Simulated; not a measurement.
CH6BBrSi, SMILES `CB([SiH3])Br`, relaxed with RKS PBE-D4/def2-SVP in the Gaussian-basis code of the program from a rough embedded geometry. The force threshold is 0.03 eV/Å; the program also tests the step.

Total charge 0; spin multiplicity 1.

Start:

```xyz
10

C    -0.768    1.251    0.242
B    -0.122   -0.098    0.647
Si    0.805   -1.120   -0.678
Br   -0.271   -0.814    2.434
H    -0.631    1.534   -0.785
H    -0.332    2.111    0.908
H    -1.873    1.253    0.454
H     1.310   -2.364   -0.157
H     1.973   -0.311   -1.251
H    -0.091   -1.442   -1.813
```

| step | energy (eV) | largest force (eV/Å) | largest move (Å) |
| --- | --- | --- | --- |
| 1 | -79705.8662 | 2.354 | 0.000 |
| 2 | -79706.0982 | 0.580 | 0.149 |
| 3 (rejected) | -79706.0812 | 0.651 | 0.092 |
| 4 | -79706.1257 | 0.067 | 0.037 |
| 5 | -79706.1265 | 0.021 | 0.011 |

End:

```xyz
10

C    -0.809    1.315    0.286
B    -0.158   -0.068    0.626
Si    0.865   -1.190   -0.718
Br   -0.333   -0.736    2.432
H    -0.711    1.621   -0.774
H    -0.349    2.104    0.923
H    -1.886    1.314    0.562
H     1.413   -2.481   -0.175
H     2.010   -0.376   -1.275
H    -0.041   -1.504   -1.887
```

Hardware: 4 threads of an AMD EPYC 9R45 on a shared host. Wall time 7.7 s, peak host memory 0.2 GiB.
